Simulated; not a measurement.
Reactions of `C[O][Ti]([Cl])([Cl])[Cl]`.

Isolated molecules relaxed with PBE0-D4/def2-TZVP; ΔE leaves out vibrations. CCSD(T)/CBS adds triple-zeta CCSD(T) − MP2 to the extrapolated MP2 energy (def2 sets, frozen cores). This one scheme is used for every species. DFT in def2-TZVPP. Elements past krypton have def2 core potentials. For I, Mg, Ti outer-core shells are correlated without core-valence functions, which leaves a few kJ/mol of doubt a bond. Scalar relativity is left out up to krypton. Each species was taken in one conformer, which may not be the lowest.

```csv
reaction,PBE-D4 (kcal/mol),MP2/CBS(def2) (kcal/mol),HF/CBS(def2) (kcal/mol),B2PLYP (kcal/mol)
`C[O][Ti]([Cl])([Cl])[Cl]` + NH₃ → `[NH2][Ti]([Cl])([Cl])[Cl]` + CH₃OH,19.6,19.3,18.9,20.5
`C[O][Ti]([Cl])([Cl])[Cl]` + `C[S][Mg][SH]` → `C[S][Mg][S]C` + `[OH][Ti]([Cl])([Cl])[Cl]`,0.7,0.3,3.0,2.3
`C[O][Ti]([Cl])([Cl])[Cl]` + `C=CS` → `C=CSC` + `[OH][Ti]([Cl])([Cl])[Cl]`,-6.4,-7.1,-4.1,-4.8
`C[O][Ti]([Cl])([Cl])[Cl]` + HI → `[Cl][Ti]([Cl])([Cl])[I]` + CH₃OH,2.9,-3.4,8.8,2.2
```

Task: Give the CCSD(T)/CBS values in the same order. (Estimate.)

Result: The calculation gave: 18.7, 0.8, -6.2, 2.3 kcal/mol.

Largest T1 diagnostic: 0.025, for `[NH2][Ti]([Cl])([Cl])[Cl]`.

Wall-clock times of runs on species here (2 to 11 atoms): PBE-D4/def2-TZVPP single point (11 runs), 0.4 to 4 s each; PBE0-D4/def2-TZVP vibrational analysis (10 runs), 3.6 s to 3 min each. They ran on 2 to 8 threads of various AMD EPYC, Arm Neoverse and Intel Xeon processors (where recorded). Some hosts were shared, so the times are rough. The program was a development build.
